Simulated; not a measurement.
C2H3NSi, SMILES `[C-]#[N+][C][SiH3]` (lower triplet) (charge 0, multiplicity 3). This triplet lies 0.57 eV below the relaxed singlet at the level B3LYP/cc-pVTZ // PBE0-D3(BJ)/def2-TZVP.

Cartesian coordinates (Å):
```xyz
7

C      3.0711    -0.5727    -0.1633
N      1.8943    -0.3871     0.0392
C      0.6764    -0.2064     0.3020
Si    -1.0683     0.2107     0.0076
H     -1.7390     0.2803     1.3259
H     -1.6879    -0.8478    -0.8286
H     -1.1466     1.5230    -0.6828
```
Charge 0, spin multiplicity 3.

Frozen-core energies in cc-pVDZ from the program at a geometry from PBE0-D3(BJ)/def2-TZVP; the HF reference has <S^2> = 2.19 and the T1 diagnostic is 0.027.

```csv
level,energy (Ha),difference from CCSDT(Q) (mHa)
HF,-420.75568,511.67
MP2,-421.18953,77.82
CCSD,-421.24532,22.03
CCSD(T),-421.26372,3.63
CCSDT,-421.26568,1.67
CCSDT(Q),-421.26735,0.00
```
